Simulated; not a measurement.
Reaction R1 + R2 → P1, each structure at its B3LYP-D3(BJ)/def2-TZVP stationary point, reached from a drawn start (curvature not checked).
R1, H2O (SMILES O) (charge 0, multiplicity 1):
```xyz
3

O      0.0000     0.0000     0.3896
H      0.0000     0.7650    -0.1949
H      0.0000    -0.7650    -0.1949
```
R2, ClCuH2O (SMILES O.[Cl][Cu]) (charge 0, multiplicity 1; it kept the planar symmetry of its drawn start and need not be a minimum):
```xyz
5

Cl    -3.070     0.000     0.000
Cu    -0.980     0.000     0.000
O      0.980     0.000     0.000
H      1.535    -0.216     0.755
H      1.535     0.216    -0.755
```
P1, ClCuH4O2 (SMILES O.O.[Cl][Cu]) (charge 0, multiplicity 1):
| atom | x (Å) | y (Å) | z (Å) |
|---|---|---|---|
| Cl | -2.7754 | -0.1618 | 0.8086 |
| Cu | -1.3729 | 0.0767 | -0.7425 |
| O | 0.4317 | 0.2045 | -1.5292 |
| H | 0.9108 | 0.0980 | -0.6722 |
| H | 0.6989 | 1.0458 | -1.9170 |
| O | 0.8952 | -0.1678 | 1.1257 |
| H | -0.0388 | -0.1280 | 1.3971 |
| H | 1.2507 | -0.9674 | 1.5293 |

P less R. No zero-point or thermal terms; no spin–orbit coupling. One arrangement of each flexible species, with no search for the lowest. No counterpoise correction.

Frozen-core correlation throughout. CBS(a, b) extrapolates the correlation energy as X⁻³ and adds the Hartree–Fock energy of set b.

Programs: an electronic-structure code (Gaussian basis) for Hartree–Fock, density functionals and correlated methods. No computed number here is a measurement.

Task: Estimate the reaction energy that MP2/CBS(def2-TZVPPD, def2-QZVPPD) + ΔCCSD(T)/def2-TZVPPD returns for this input.

Result: -11.9 kcal/mol

Task: What reaction energy does MP2/def2-QZVPPD give?

Result: -11.3 kcal/mol

Task: Predict the reaction energy from MP2/CBS(def2-TZVPPD, def2-QZVPPD).

Result: -11.2 kcal/mol

The program is a quantum-chemistry and plane-wave code.
